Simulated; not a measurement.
`C[SiH]([AlH2])[SbH2]` + `CCCCl` → `CC[CH2][SbH2]` + `C[SiH]([AlH2])Cl`  (formal exchange of groups at the Sb–Si bond)

Program: an electronic-structure code. Geometries: PBE0-D4/def2-TZVP. ΔE: electronic, gas phase. CBS: MP2 limit from def2 TZ/QZ plus the TZ coupled-cluster correction, frozen cores. Functionals use def2-TZVPP. Elements past krypton have def2 core potentials. For Sb outer-core shells are correlated without core-valence functions, which leaves a few kJ/mol of doubt a bond. Each species was taken in one conformer, which may not be the lowest.

Q: Is it downhill or uphill in electronic energy at CCSD(T)/CBS, and by how much? (Best estimate.)

A: The calculation gave: Downhill: ΔE = -0.69 eV.

Q: What do these levels give: r2SCAN-D4, B2PLYP, PBE0, HF/def2-QZVPP, MP2/def2-QZVPP, MP2/CBS(def2)? (Estimate.)

A: Computed: r2SCAN-D4 -0.58, B2PLYP -0.75, PBE0 -0.56, HF/def2-QZVPP -1.03, MP2/def2-QZVPP -0.73, MP2/CBS(def2) -0.71 eV.

Largest T1 diagnostic among the species: 0.014.

From PBE to PBE0 (25 % exact exchange), in def2-TZVPP and without D4, ΔE moves by −0.07 eV. In def2-TZVPP, CCSD(T) changes the Hartree–Fock value by +0.30 eV (the triples alone add +0.07 eV) and MP2 changes it by +0.28 eV.

Wall-clock times of runs on species here (10 to 13 atoms): PBE0-D4/def2-TZVPP single point (4 runs), 4 to 5.5 s each; CCSD(T)/def2-TZVPP single point (4 runs), 3.1 to 7.6 min each. They ran on 2 to 4 threads of various AMD EPYC, Arm Neoverse and Intel Xeon processors. The hosts were shared with other jobs. The program was a development build.
